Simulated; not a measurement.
Species: Al4+. Configuration: [He] 2s2 2p5 (the NIST ground configuration).

All-electron calculation, scalar-relativistic Kohn-Sham, SOGGA, spin-polarised, spherical densities, point nucleus; open shells are filled with parallel spins first. Program: a radial shooting solver on a logarithmic mesh with Libxc functionals.

Energy parts (hartree):
| part | energy |
|---|---|
| total | -235.75742 |
| kinetic | 236.28376 |
| electron-nucleus | -541.63655 |
| Hartree | 85.64776 |
| exchange-correlation | -16.05239 |

Orbitals (lengths in bohr, moments of r in powers of bohr; <r^-3> diverges for s and p1/2):
| orbital | occ. | eigenvalue (hartree) | <r^-3> |
|---|---|---|---|
| 1s up | 1 | -58.34253 | - |
| 1s down | 1 | -58.28578 | - |
| 2s up | 1 | -6.50979 | - |
| 2s down | 1 | -6.40178 | - |
| 2p up | 3 | -5.13831 | 39.73 |
| 2p down | 2 | -5.01903 | 39.18 |
| 3s up | 0 | -1.76534 | - |

The highest occupied level is 2p down at -136.57 eV. Spin moment in Bohr magnetons: 1.

Run time: the calculation behind this needed 0.1 s on one thread (processor not recorded).
